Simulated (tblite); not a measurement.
C3H7Se, charge -1, singlet, at a GFN2-xTB geometry (a state made from the parent by changing its charge); tblite with GFN1-xTB.

Input for tblite:
```
$ tblite run mol.xyz --method gfn1 --charge -1 --spin 0 --efield 0,0,0.1 --json tblite.json --no-restart

# file mol.xyz
11

C     -0.60067683    -1.59992998     1.03991767
C      0.33862796    -0.43063257     0.81747139
C      1.73280627    -0.89550214     0.44438238
Se    -0.38047980     0.76682517    -0.58379443
H     -0.23341993    -2.23811967     1.84917560
H     -0.67734157    -2.19179644     0.12915845
H     -1.59536674    -1.24037462     1.29536292
H      0.38319247     0.18624640     1.72176246
H      2.15529599    -1.51701824     1.23954418
H      1.69574969    -1.47541176    -0.47648536
H      2.38365884    -0.03919325     0.27986375
```

It wrote (shortened):

```
xTB calculator
 | screened Coulomb repulsion
 | Coulomb electrostatics
 |  * isotropic Klopman-Ohno-Mataga-Nishimoto electrostatics
 |  * onsite third-order electrostatics
 | DFT-D3(BJ) dispersion correction
 | Interactions (1)
 | [1] electric field

halogen bonding energy    0.0000000000000E+00 Eh
repulsion energy          1.4611799602802E-01 Eh
dispersion energy        -3.6927852052480E-03 Eh
interaction energy        0.0000000000000E+00 Eh
number of electrons       2.6000000000000E+01 e
integral cutoff           2.0076194534669E+01 bohr

------------------------------------------------------------
  cycle        total energy    energy error   density error
------------------------------------------------------------
      1     -13.54585956921  -1.3688285E+01   3.6107068E-01
      2     -13.62767375245  -8.1814183E-02   2.1725364E-01
      3     -13.63056534442  -2.8915920E-03   7.6243510E-02
      4     -13.63134178543  -7.7644100E-04   8.4167488E-03
      5     -13.63147062789  -1.2884246E-04   1.6352878E-03
      6     -13.63147398996  -3.3620712E-06   2.6790128E-04
      7     -13.63147421975  -2.2979559E-07   3.1023787E-05
      8     -13.63147422069  -9.3867847E-10   1.1962641E-05
------------------------------------------------------------

electronic energy        -1.3773899431516E+01 Eh
total energy             -1.3631474220694E+01 Eh

Post processing:
 | Mayer-Wiberg bond orders

[Info] JSON dump of results written to 'tblite.json'
```
